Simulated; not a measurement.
def2 core potentials replace the inner electrons of Bi.

**C4H11BiO2, SMILES `CCC[CH2][Bi]([OH])[OH]` (charge 0, multiplicity 1)**

Level of theory: the program with CAM-B3LYP-D3(BJ)/def2-TZVP // PBE0-D3(BJ)/def2-SVP.

The HOMO is -8.47 eV. The dipole moment is 3.14 D and the LUMO is 0.13 eV. The HOMO–LUMO gap is 8.60 eV, the total energy comes out as -14262.12 eV and the cost is roughly 40 core-seconds.

```xyz
18

C     -2.7065     0.8556    -0.1112
C     -1.6400    -0.2018     0.1241
C     -0.2497     0.3865     0.3439
C      0.8290    -0.6562     0.5853
Bi     2.9079     0.2891     0.6560
O      3.8865    -1.4853     0.1215
O      2.6557     1.1703    -1.2356
H     -2.7933     1.5347     0.7522
H     -2.4666     1.4737    -0.9911
H     -3.6962     0.4050    -0.2799
H     -1.6027    -0.8938    -0.7360
H     -1.9122    -0.8235     0.9953
H      0.0304     1.0025    -0.5295
H     -0.2918     1.0890     1.1973
H      0.6680    -1.2185     1.5204
H      0.8658    -1.3940    -0.2360
H      3.2819    -2.0895    -0.3270
H      2.2338     0.5561    -1.8497
```
Charge 0, spin multiplicity 1.
